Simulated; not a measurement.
Reaction (SMILES): CC(C)CCO → C[C](C)CCO + H atom (the C-H bond at the site shown breaks; other sites are not compared here)
Each molecule is optimised on its own at B3LYP-D3(BJ)/def2-TZVP, one conformer each, not searched for the lowest.

Property: bond dissociation energy (electronic energy difference), in kcal/mol. Cores are frozen in the correlated levels unless marked. UHF or UKS for open shells. Spin-orbit coupling is left out. No relativistic terms. CBS(X,Y): correlation extrapolated as X^-3; Hartree-Fock from the larger set. The bracket is a focal-point correction in the basis named.

```json
[
 {"level": "revPBE-D3(BJ)/def2-TZVPD", "program": "unnamed code + dftd3", "bond dissociation energy (kcal/mol)": "96.3"}
]
```

Estimate the value at RI-MP2/CBS(cc-pVTZ,cc-pVQZ)+[CCSD(T)-MP2]/cc-pVTZ as computed with an electronic-structure code.

104.9 kcal/mol, so revPBE-D3(BJ)/def2-TZVPD differs from it by -8.6 kcal/mol.
